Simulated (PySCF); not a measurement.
All values below come from B3LYP-D3(BJ)/def2-TZVP // PBE-D3(BJ)/def2-SVP run with PySCF. Isolated molecules, 0 K electronic values unless said otherwise. One relaxed conformer stands for a flexible species; it need not be the lowest. B3LYP has the VWN-RPA correlation part, as in Gaussian. 

Reference species: [Mn(formamidinato)2] (excited quartet) (neutral, multiplicity 4).

```
Property                                   Value
----------------------------------------  ------
charge on the central atom (Mulliken)     0.61 e
charge on the central atom (meta-Löwdin)  0.91 e
```

Changed species: [Co(formamidinato)2] (quartet; the order of the spin states depends on the level) (M = Co, multiplicity 4; the reference has M = Mn, multiplicity 4).

Task: Give the shifts of the charge on the central atom (Mulliken) and charge on the central atom (meta-Löwdin).

Result: the charge on the central atom (Mulliken) decreases by 0.08 e, to 0.53 e; the charge on the central atom (meta-Löwdin) increases by 0.17 e, to 1.08 e.
